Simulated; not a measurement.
Two isomers of C2H4SeSi: A = `C=C1[SiH2][Se]1`, B = `C#C[Se][SiH3]`.

Computed with an electronic-structure code on PBE0-D4/def2-TZVP structures; ΔE is electronic, products minus reactants. CCSD(T)/CBS is the MP2 limit (def2-TZVPP, def2-QZVPP) plus CCSD(T) − MP2 in def2-TZVPP, frozen cores. Functionals use def2-TZVPP. For Se outer-core shells are correlated without core-valence functions, which leaves a few kJ/mol of doubt a bond. Scalar relativity is left out up to krypton.

A:

```xyz
8

C    -0.230   -1.361    0.829
C    -0.015   -0.143    0.364
Si    0.171    1.074   -0.962
Se    0.337    1.571    1.227
H    -0.239   -1.592    1.889
H    -0.407   -2.180    0.140
H     1.402    1.087   -1.783
H    -1.020    1.543   -1.704
```

B:

```xyz
8

C     0.837   -0.483    2.206
C     1.080   -0.331    1.036
Se    1.488   -0.108   -0.729
Si   -0.685    0.319   -1.329
H     0.625   -0.618    3.240
H    -1.536   -0.850   -1.007
H    -1.175    1.525   -0.623
H    -0.635    0.548   -2.794
```

**Question.** Which isomer does CCSD(T)/CBS put lower? Give the gap. (Estimate.)

**Answer.** The program gave: A, by 72.1 kJ/mol.

**Question.** Give E(B) − E(A) in kJ/mol with CCSD(T)/def2-SVP, CCSD/def2-TZVPP, LDA (SPW92), BLYP-D4, HF/def2-TZVPP, r2SCAN-D4, CCSD(T)/def2-TZVPP. (An estimate is asked.)

**Answer.** Computed: CCSD(T)/def2-SVP 64.7, CCSD/def2-TZVPP 63.4, LDA (SPW92) 111.0, BLYP-D4 75.3, HF/def2-TZVPP 42.6, r2SCAN-D4 92.9, CCSD(T)/def2-TZVPP 68.2. None reverses the order clearly.

**Question.** Does the order hold for the free energy at 298.15 K (harmonic terms from PBE0-D4)? (An estimate is asked.)

**Answer.** The calculation gave: Yes: G(B) − G(A) = +55.7 kJ/mol.

Largest T1 diagnostic: 0.013.

From BLYP to BHLYP (50 % exact exchange), in def2-TZVPP and without D4, E(B) − E(A) moves by −3.7 kJ/mol. In def2-TZVPP, CCSD(T) changes the Hartree–Fock value by +25.6 kJ/mol (the triples alone add +4.8 kJ/mol) and MP2 changes it by +24.8 kJ/mol.

Wall times of runs on species here (8 atoms): BLYP-D4/def2-TZVPP single point (2 runs), 2.5 to 3.8 s each; PBE0-D4/def2-TZVPP single point (2 runs), 3.4 to 6 s each; r2SCAN-D4/def2-TZVPP single point (2 runs), 6 to 9.5 s each; MP2/def2-QZVPP single point (2 runs), 21 to 39 s each; CCSD(T)/def2-TZVPP single point (2 runs), 99 s to 2.8 min each; PBE0-D4/def2-TZVP vibrational analysis (2 runs), 2.3 to 3.5 min each. They ran on 2 threads of Arm Neoverse V1 or Arm Neoverse V2. The hosts were shared with other jobs. The program was a development build.
